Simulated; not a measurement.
Ideal-gas functions of ClFGeH3NO (`[NH2][Ge]([OH])([F])[Cl]`) at 800 K and 1 bar, from a frequency run at PBE0-D4/def2-TZVP.

Molar mass 160.09 g/mol, point group C1 (symmetry number 1), electronic degeneracy 1, moments of inertia 146.908, 240.25, 245.32 u Å². Harmonic wavenumbers (cm⁻¹, unscaled): 110, 158, 193, 234, 243, 258, 282, 423, 512, 715, 755, 776, 905, 950, 1574, 3580, 3679, 3891.

Use S(trans) = R[1.5 ln M + 2.5 ln T − 1.1517]; rotational temperatures θ = 24.2544 K / I; S(rot) = R[ln(√π/σ · √(T³/θAθBθC)) + 1.5]; for each mode x = 1.438777 ν̃/T, S = R[x/(eˣ − 1) − ln(1 − e⁻ˣ)] and H = RT x/(eˣ − 1); 1 cm⁻¹ = 0.0119627 kJ/mol; R = 8.31446 J/(mol·K).

Task: By hand: the entropy, in J/(mol·K).

Result: Translation 192.7. Rotation: θ = 0.1651, 0.101, 0.0989 K, giving 127.2. Vibration, mode by mode: 21.80, 18.80, 17.15, 15.57, 15.26, 14.77, 14.05, 10.79, 9.29, 6.77, 6.38, 6.19, 5.13, 4.80, 1.98, 0.10, 0.08, 0.06, in all 169.0. Electronic 0.0. Sum 488.9 J/(mol·K).

Task: By hand: H − E and G − E in kJ/mol, counted from the electronic energy.

Result: Zero-point energy ½ × 19238 × 0.0119627 = 115.1; thermal vibration 62.8; translation, rotation and pV give 4 RT = 26.6. H − E = 204.5 kJ/mol, and G − E = 204.5 − 800 × 488.9/1000 = -186.6 kJ/mol.

Vibration gives 35 % of the entropy, 21.8 J/(mol·K) of it from the mode under 150 cm⁻¹: soft modes count most, and the harmonic formula is weakest for them. The sum counts one conformer and one mirror image; others add a mixing term.

Wall times of runs on this molecule (8 atoms): PBE0-D4/def2-TZVP relaxation, 34 s; PBE0-D4/def2-TZVP vibrational analysis, 2.2 min. They ran on 4 threads of Arm Neoverse V1. The hosts were shared, so the times are rough. The program was a development build.
